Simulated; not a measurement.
Consider the ligand exchange at the Hf–N bond: `[NH2][Hf]([F])([F])[F]` + ethylmethylamine → `CC[N](C)[Hf]([F])([F])[F]` + NH₃.

Computed with an electronic-structure code on PBE0-D4/def2-TZVP structures; ΔE is electronic, products minus reactants. CBS: MP2 limit from def2 TZ/QZ plus the TZ coupled-cluster correction, frozen cores. This one scheme is used for every species. Functionals use def2-TZVPP. B3LYP here is the variant with VWN-RPA as its local correlation; programs differ in this. HSE06 is defined as in plane-wave codes. Elements past krypton have def2 core potentials. For Hf outer-core shells are correlated without core-valence functions, which leaves a few kJ/mol of doubt a bond. One conformer a species, not always the lowest.

Is it downhill or uphill in electronic energy at CCSD(T)/CBS, and by how much? (Estimate.)

The program gave: Downhill: ΔE = -1.4 kcal/mol.

What do these levels give: LDA (SPW92), BLYP-D4, B3LYP-D4, HSE06-D4, BHLYP-D4, PBE0, r2SCANh, HSE06, LC-ωPBE, CCSD/def2-SVP, CCSD(T)/def2-SVP, HF/CBS(def2)? (Best estimate.)

Computed: LDA (SPW92) -1.0, BLYP-D4 -1.2, B3LYP-D4 -0.7, HSE06-D4 -0.5, BHLYP-D4 -0.1, PBE0 0.9, r2SCANh 0.0, HSE06 0.8, LC-ωPBE 1.6, CCSD/def2-SVP -1.7, CCSD(T)/def2-SVP -2.6, HF/CBS(def2) 4.0 kcal/mol.

Largest T1 diagnostic among the species: 0.016.

In def2-TZVPP, CCSD(T) changes the Hartree–Fock value by −6.2 kcal/mol (the triples alone add −1.1 kcal/mol) and MP2 changes it by −7.1 kcal/mol. The D4 term adds −2.3 kcal/mol with B3LYP and −1.4 kcal/mol with PBE0; it sums over pairs of atoms, weighted by their polarisabilities, and B3LYP, whose exchange is more repulsive, gets the larger term.

Wall times of runs on species here (4 to 16 atoms): BLYP-D4/def2-TZVPP single point (4 runs), 0.46 to 3.7 s each on 2 to 4 threads, plus one NVIDIA H100 GPU for one of the runs; PBE0-D4/def2-TZVP vibrational analysis (4 runs), 7.5 s to 3.3 min each on 2 to 4 threads, plus one NVIDIA H100 GPU for one of the runs. They ran on AMD EPYC 7R13 or Arm Neoverse V1 (where recorded). Some hosts and some GPUs were shared, and the program was a development build.
